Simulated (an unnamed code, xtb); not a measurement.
# Relative energy of two isomers of C3H6BrNSi2

Structure X: `N#C/C(=C\[SiH3])[SiH2]Br`, a singlet. Structure Y: `N#C[Si@H]1C[Si@H](Br)C1`, a singlet. Both are isolated molecules in the gas phase, relaxed with PBE-D3(BJ)/def2-SVP; the shapes shown needn't be the lowest conformers.

X (Å):

```yaml
atoms:
  - { symbol: C, position_ang: [-0.9162, -0.1799, -1.6889] }
  - { symbol: C, position_ang: [0.2514, -0.1175, -0.8626] }
  - { symbol: C, position_ang: [0.4644, 0.8579, 0.0666] }
  - { symbol: Br, position_ang: [3.2399, -1.3206, 0.1496] }
  - { symbol: N, position_ang: [-1.8358, -0.3167, -2.4100] }
  - { symbol: Si, position_ang: [-0.6758, 2.3065, 0.4790] }
  - { symbol: Si, position_ang: [1.4701, -1.5425, -1.2034] }
  - { symbol: H, position_ang: [1.4119, 0.7837, 0.6358] }
  - { symbol: H, position_ang: [-1.0389, 2.2245, 1.9368] }
  - { symbol: H, position_ang: [-1.9075, 2.2650, -0.3739] }
  - { symbol: H, position_ang: [0.0820, 3.5864, 0.2529] }
  - { symbol: H, position_ang: [1.9321, -1.4828, -2.6278] }
  - { symbol: H, position_ang: [0.8039, -2.8552, -0.9223] }
```

Y (Å):

```json
{"atom": "C", "x (Å)": "0.5425", "y (Å)": "-2.1058", "z (Å)": "-1.2382"}
{"atom": "C", "x (Å)": "-1.0696", "y (Å)": "0.5588", "z (Å)": "-0.9152"}
{"atom": "C", "x (Å)": "1.4980", "y (Å)": "0.5711", "z (Å)": "0.0751"}
{"atom": "Br", "x (Å)": "0.0251", "y (Å)": "3.6948", "z (Å)": "0.0311"}
{"atom": "N", "x (Å)": "0.4965", "y (Å)": "-3.2716", "z (Å)": "-1.1047"}
{"atom": "Si", "x (Å)": "0.5927", "y (Å)": "-0.2480", "z (Å)": "-1.3913"}
{"atom": "Si", "x (Å)": "-0.1299", "y (Å)": "1.4960", "z (Å)": "0.4605"}
{"atom": "H", "x (Å)": "1.1175", "y (Å)": "0.0796", "z (Å)": "-2.7561"}
{"atom": "H", "x (Å)": "-1.8225", "y (Å)": "-0.1561", "z (Å)": "-0.5241"}
{"atom": "H", "x (Å)": "-1.5504", "y (Å)": "1.1823", "z (Å)": "-1.6940"}
{"atom": "H", "x (Å)": "-0.6661", "y (Å)": "1.3293", "z (Å)": "1.8529"}
{"atom": "H", "x (Å)": "2.3720", "y (Å)": "1.2011", "z (Å)": "-0.1812"}
{"atom": "H", "x (Å)": "1.7992", "y (Å)": "-0.1388", "z (Å)": "0.8728"}
```

Task: Estimate which is lower in electronic energy at CCSD(T)/def2-SVP + ΔMP2/def2-TZVPP, and by roughly how much.

Result: The CCSD(T)/def2-SVP + ΔMP2/def2-TZVPP calculation puts structure Y lower, by 154.8 kJ/mol.

Level by level:

```tsv
level	geometry	E(Y) − E(X) (kJ/mol)	departure from the last row (kJ/mol)	job, with rough time for the two
GFN2-xTB	GFN2-xTB	+52.8	+207.5	optimisation
HF/STO-3G	GFN2-xTB	−217.4	−62.7	single point, 0.58 s
r2SCAN-D4/def2-SVP	GFN2-xTB	−147.1	+7.7	single point, 5 s
PBE-D3(BJ)/def2-SVP	PBE-D3(BJ)/def2-SVP	−141.0	+13.8	optimisation, 45 s
HF/def2-SVP	PBE-D3(BJ)/def2-SVP	−127.0	+27.8	part of the CCSD(T) run
MP2/def2-SVP	PBE-D3(BJ)/def2-SVP	−138.9	+15.9	part of the CCSD(T) run
CCSD(T)/def2-SVP	PBE-D3(BJ)/def2-SVP	−122.9	+31.9	single point
CCSD(T)/def2-SVP + ΔMP2/def2-TZVPP	PBE-D3(BJ)/def2-SVP	−154.8		single point, 1.8 min
```

As drawn, Y has 3 C–Si, 3 C–H in place of 1 C–C, 1 C=C, 3 Si–H. Structure X has no ring, Y a 4-membered ring.

GFN2-xTB puts the two in the other order. The largest departure from CCSD(T)/def2-SVP + ΔMP2/def2-TZVPP is that of GFN2-xTB, 207.5 kJ/mol. The last row adds to CCSD(T) the change of the MP2 difference between the two basis sets, here −31.9 kJ/mol, a large step that makes the value less sure.

With thermal terms from frequencies at re-optimised GFN2-xTB minima (ideal gas, soft modes damped towards free rotors, one conformer each, 298.15 K, 1 atm): on the last row, ΔE + ΔZPE = −134.5, ΔH = −137.0, ΔG = −130.3 kJ/mol.

The correlated steps freeze 23 core orbitals; the filled d shell of Br is correlated, in a basis made for valence electrons. Mirror images aren't counted in ΔG. Programs: unnamed code, xtb 6.7.1; the last row on 4 threads of Arm Neoverse V2 on a shared host.
